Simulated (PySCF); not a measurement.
Lowest empty level (eV) of eight halogen compounds: PBE beside CAM-B3LYP, computed with PySCF for isolated molecules in the bases named; differences from unrounded values. The eight are the first of their class met in an unordered collection, after screening for sound electronic states; none was chosen by its value. Each molecule has one DFT geometry for both levels.

```tsv
molecule	basis	CAM-B3LYP
C4H4F2, SMILES F/C=C(/C=C)F	def2-TZVP	0.05
C4H2ClF, SMILES C#C/C=C(\F)Cl	def2-TZVP	-0.13
chlorocyclobutane (C₄H₇Cl), SMILES ClC1CCC1	def2-TZVP	1.71
2-bromo-1,1-difluoroethane (C2H3BrF2), SMILES FC(F)CBr	def2-TZVP	0.77
C₃H₂Br₂, SMILES BrC=C=CBr	def2-TZVP	-0.36
3-bromobuta-1,2-diene (C4H5Br), SMILES CC(=C=C)Br	def2-TZVP	0.06
(1Z)-1-chloro-2-fluorobuta-1,3-diene (C₄H₄ClF), SMILES C=C/C(F)=C/Cl	def2-TZVP	-0.27
(1S)-1-bromo-1-chloroethane (C2H4BrCl), SMILES C[C@@H](Cl)Br	def2-TZVP	0.55
```

**Question.** Estimate the PBE values and say how PBE differs from CAM-B3LYP over the set. (An estimate is asked for; the answer gives what the named calculation found.)

**Answer.** 
```
molecule                                                                PBE  difference
--------------------------------------------------------------------  -----  ----------
C4H4F2, SMILES F/C=C(/C=C)F                                           -1.92       -1.97
C4H2ClF, SMILES C#C/C=C(\F)Cl                                         -2.09       -1.96
chlorocyclobutane (C₄H₇Cl), SMILES ClC1CCC1                           -0.30       -2.01
2-bromo-1,1-difluoroethane (C2H3BrF2), SMILES FC(F)CBr                -1.37       -2.15
C₃H₂Br₂, SMILES BrC=C=CBr                                             -2.40       -2.04
3-bromobuta-1,2-diene (C4H5Br), SMILES CC(=C=C)Br                     -2.02       -2.09
(1Z)-1-chloro-2-fluorobuta-1,3-diene (C₄H₄ClF), SMILES C=C/C(F)=C/Cl  -2.21       -1.95
(1S)-1-bromo-1-chloroethane (C2H4BrCl), SMILES C[C@@H](Cl)Br          -1.60       -2.16
```
PBE lies below CAM-B3LYP in 8 and above it in 0 of the eight; the mean signed difference is -2.04 and the largest -2.16 eV.
